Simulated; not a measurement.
Results of a calculation; reference values are marked as such.
All-electron atom: Po3+ in [Hg] 6p1.

Level of theory: Dirac Kohn-Sham, exchange-only LDA, spin-unpolarised, spherical densities, point nucleus; open shells fill j = l - 1/2 first (a radial shooting solver on a logarithmic mesh with Libxc functionals).

Energy parts (hartree):
part                   energy
total             -22225.3901
kinetic            26125.0247
electron-nucleus  -56400.8023
Hartree             8435.9574
exchange            -385.5699

Orbitals (lengths in bohr, moments of r in powers of bohr; <r^-3> diverges for s and p1/2; r(max) is where P^2 peaks):
\begin{tabular}{lrrrrr}
orbital & occ. & eigenvalue (hartree) & <r^-3> & r(max) & <1/r> \\ \hline
1s1/2 & 2 & -3420.193 & - & 0.009476 & 105.3 \\
2s1/2 & 2 & -617.5499 & - & 0.05549 & 26.14 \\
2p1/2 & 2 & -593.7278 & - & 0.04041 & 26.07 \\
2p3/2 & 4 & -503.5304 & 25460 & 0.04837 & 20.52 \\
3s1/2 & 2 & -150.5824 & - & 0.1562 & 9.571 \\
3p1/2 & 2 & -139.7992 & - & 0.1453 & 9.480 \\
3p3/2 & 4 & -119.5384 & 6069 & 0.1613 & 8.021 \\
3d3/2 & 4 & -101.8988 & 1069 & 0.1249 & 7.925 \\
3d5/2 & 6 & -97.61848 & 863.2 & 0.1293 & 7.606 \\
4s1/2 & 2 & -35.74098 & - & 0.3502 & 4.077 \\
4p1/2 & 2 & -31.03530 & - & 0.3472 & 3.967 \\
4p3/2 & 4 & -25.99957 & 1515 & 0.3796 & 3.460 \\
4d3/2 & 4 & -18.35290 & 244.2 & 0.3697 & 3.268 \\
4d5/2 & 6 & -17.41353 & 192.3 & 0.3795 & 3.156 \\
4f5/2 & 6 & -7.45683 & 43.53 & 0.3320 & 2.836 \\
4f7/2 & 8 & -7.23709 & 41.15 & 0.3365 & 2.793 \\
5s1/2 & 2 & -7.28977 & - & 0.7533 & 1.724 \\
5p1/2 & 2 & -5.62770 & - & 0.7858 & 1.604 \\
5p3/2 & 4 & -4.62031 & 299.3 & 0.8617 & 1.417 \\
5d3/2 & 4 & -2.27868 & 34.22 & 0.9815 & 1.149 \\
5d5/2 & 6 & -2.15015 & 26.33 & 1.011 & 1.107 \\
6s1/2 & 2 & -1.55079 & - & 1.748 & 0.6681 \\
6p1/2 & 1 & -1.15520 & - & 1.975 & 0.5765 \\
6p3/2 & 0 & -1.02295 & 39.44 & 2.186 & 0.5181 \\
\end{tabular}

The highest occupied level is 6p1/2 at -31.434 eV. Summed over all electrons, <r^2> = 43.82 bohr^2, which gives a Langevin (diamagnetic) susceptibility term of -34.7 x 10^-6 cm^3/mol. For comparison, the ionisation energy in NIST's Atomic Spectra Database is 36 eV (theoretical). In exact Kohn-Sham theory the highest level is minus the ionisation energy, but local and semilocal functionals leave it too shallow, through self-interaction and a potential that decays too fast; potentials with the right tail come closer. The density falls to 0.001 e/bohr^3 at r = 3.62 bohr.

Beside tabulated values, note that spin-unpolarised runs miss the spin-polarisation part of the exchange energy of open shells.

The calculation behind this took 0.34 s on one thread (processor not recorded).
